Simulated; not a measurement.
`C[B-]1(F)OC(C(F)(F)F)=CC(C(F)(F)F)=[O+]1`, charge 0, multiplicity 1.

Task: Give a relaxed structure at PBE0-D4/def2-TZVP (the Gaussian-basis code of the program). (Estimate.)

Result: Computed: 
Z-matrix (Å, degrees):
```
C
B 1 1.572
H 1 1.093 2 112.6
H 1 1.093 2 110.4 3 120.6
H 1 1.093 2 110.4 3 -120.6
O 2 1.553 1 110.8 3 57.9
F 2 1.366 1 118.5 3 -180.0
O 2 1.553 1 110.8 3 -57.9
C 6 1.262 2 121.2 1 -148.2
C 8 1.262 2 121.2 1 148.2
C 9 1.530 6 114.0 2 -169.3
C 9 1.384 6 124.8 2 13.6
C 10 1.530 8 114.0 2 169.3
F 11 1.326 9 110.1 6 58.4
F 11 1.329 9 109.8 6 -61.3
F 11 1.331 9 111.2 6 178.7
H 12 1.076 9 122.0 6 179.5
F 13 1.326 10 110.1 8 -58.4
F 13 1.329 10 109.8 8 61.3
F 13 1.331 10 111.2 8 -178.7
```
Point group Cs.
This is one stationary point; other conformers may exist.

Wall-clock time of a run on this molecule (20 atoms): PBE0-D4/def2-TZVP relaxation, 41 s. It ran on one NVIDIA H100 GPU, with 11 threads of AMD EPYC 7R13. The host was shared, so the time is rough. The program was a development build.
